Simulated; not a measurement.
Species: Re3+. Configuration: [Xe] 4f14 5d4.

All-electron calculation, Dirac Kohn-Sham, PBE, spin-unpolarised, spherical densities, finite nucleus; open shells are shared between the two j in proportion to 2j + 1; Fermi nuclear charge, rms radius 5.3698 fm. Program: a radial shooting solver on a logarithmic mesh with Libxc functionals.

Energy parts (eV):
| part | energy |
|---|---|
| total | -454784.43 |
| kinetic | 514031.55 |
| electron-nucleus | -1135378.75 |
| Hartree | 175597.75 |
| exchange-correlation | -9034.97 |

Orbitals (lengths in bohr, moments of r in powers of bohr):
| orbital | occ. | eigenvalue (eV) | <1/r> | <r> | <r^4> | <r^2> |
|---|---|---|---|---|---|---|
| 1s1/2 | 2 | -71562.33 | 88.71 | 0.01804 | 5.462e-07 | 0.0004481 |
| 2s1/2 | 2 | -12424.28 | 21.63 | 0.07559 | 0.00008127 | 0.006819 |
| 2p1/2 | 2 | -11892.11 | 21.60 | 0.06246 | 0.00004880 | 0.004859 |
| 2p3/2 | 4 | -10452.49 | 18.04 | 0.07054 | 0.00007195 | 0.006057 |
| 3s1/2 | 2 | -2899.277 | 7.942 | 0.1969 | 0.002993 | 0.04448 |
| 3p1/2 | 2 | -2661.134 | 7.858 | 0.1870 | 0.002634 | 0.04075 |
| 3p3/2 | 4 | -2348.498 | 6.936 | 0.2019 | 0.003510 | 0.04730 |
| 3d3/2 | 4 | -1947.628 | 6.831 | 0.1765 | 0.002372 | 0.03659 |
| 3d5/2 | 6 | -1879.761 | 6.614 | 0.1811 | 0.002588 | 0.03838 |
| 4s1/2 | 2 | -628.6917 | 3.342 | 0.4405 | 0.06979 | 0.2193 |
| 4p1/2 | 2 | -529.2224 | 3.232 | 0.4450 | 0.07590 | 0.2256 |
| 4p3/2 | 4 | -456.2928 | 2.911 | 0.4784 | 0.1011 | 0.2604 |
| 4d3/2 | 4 | -292.7831 | 2.699 | 0.4934 | 0.1282 | 0.2822 |
| 4d5/2 | 6 | -279.3064 | 2.622 | 0.5047 | 0.1402 | 0.2951 |
| 4f5/2 | 6 | -73.5242 | 2.181 | 0.5753 | 0.3811 | 0.4109 |
| 4f7/2 | 8 | -71.0096 | 2.150 | 0.5839 | 0.4076 | 0.4239 |
| 5s1/2 | 2 | -114.7496 | 1.309 | 1.034 | 2.104 | 1.200 |
| 5p1/2 | 2 | -84.5437 | 1.183 | 1.130 | 3.142 | 1.442 |
| 5p3/2 | 4 | -73.4001 | 1.072 | 1.226 | 4.370 | 1.699 |
| 5d3/2 | 1.6 | -33.7034 | 0.7810 | 1.653 | 16.83 | 3.163 |
| 5d5/2 | 2.4 | -32.5937 | 0.7580 | 1.698 | 18.72 | 3.338 |
| 6s1/2 | 0 | -29.3838 | 0.5056 | 2.534 | 73.37 | 7.159 |
| 6p1/2 | 0 | -22.6139 | 0.4344 | 2.929 | 132.0 | 9.579 |
| 6p3/2 | 0 | -21.0241 | 0.4058 | 3.123 | 168.7 | 10.87 |

The highest occupied level is 5d5/2 at -32.594 eV. The density falls to 0.001 e/bohr^3 at r = 3.43 bohr. For comparison, the ionisation energy in NIST's Atomic Spectra Database is 39 eV (theoretical). In exact Kohn-Sham theory the highest level is minus the ionisation energy, but local and semilocal functionals leave it too shallow, through self-interaction and a potential that decays too fast; potentials with the right tail come closer. The electron density at the nucleus is 1.547e+06 e/bohr^3.

Beside tabulated values, note that spin-unpolarised runs miss the spin-polarisation part of the exchange energy of open shells.

Time and hardware: the calculation behind this took 0.37 s of wall time on one thread (processor not recorded).
